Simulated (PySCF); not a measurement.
Compounds:

A. `InChI=1S/CH11ClSi4/c1-6(2,4)5-3/h5H2,1,3-4H3/t6-/m1/s1`
B. `[C@]12(NC)C=C[C@H]1C=C2`
C. SMILES NCc1ccccc1

Spectrum 1. $^{13}$C{$^{1}$H} NMR (computed): δ 153.5 (C), 135.0 (CH), 132.4 (CH), 131.8 (CH), 54.6 (CH2).

Spectrum 2. $^{13}$C{$^{1}$H} NMR (computed): δ 8.1 (CH3).

Spectrum 3. $^{13}$C{$^{1}$H} NMR (computed): δ 157.0 (CH), 156.1 (CH), 80.6 (C), 55.5 (CH), 35.4 (CH3).

Calculated, not measured (PySCF 2.14): B3LYP/pcJ-1 coupling constants (spin–dipole term left out of most H,H and C,H couplings), PBE0/pcSseg-1 with gauge-including orbitals, coordinates at the GFN2-xTB level. No solvent model, rapidly exchanging positions averaged, single conformer, relativity neglected.

Scale: $^{13}$C (σref 186.93) against TMS (reference shieldings calculated alike). Shifts are as computed. Against solution values, carbons near 30 ppm lie about +3 ppm off and those near 130 ppm about +5 ppm. Of 1211 compounds with measured shifts, 218 miss one by over three times the rms of a fit or turn the order of signals round; such compounds aren't used in these exercises.

Match each spectrum to its structure.

Results:

1–C, 2–A, 3–B.

- Spectrum 1 (C): 5 $^{13}$C signals; δC 135.0 is an aromatic CH; δC 132.4 is an aromatic CH.
- Spectrum 2 (A): a single $^{13}$C signal, at 8.1 ppm (methyl carbon bonded to Si).
- Spectrum 3 (B): 5 $^{13}$C signals; δC 157.0 is an alkene CH; δC 156.1 is an alkene CH.

Wall time of the runs with 17 atoms in the input: PBE0/pcSseg-1 NMR shielding (3 runs), 26 to 59 s each; B3LYP/pcJ-1 indirect spin-spin coupling, 78 s. They ran on one thread of Intel Xeon at 2.7 GHz (where recorded). The times give a sense of scale, and aren't a controlled comparison. Some hosts were shared with other jobs, which can slow a run.
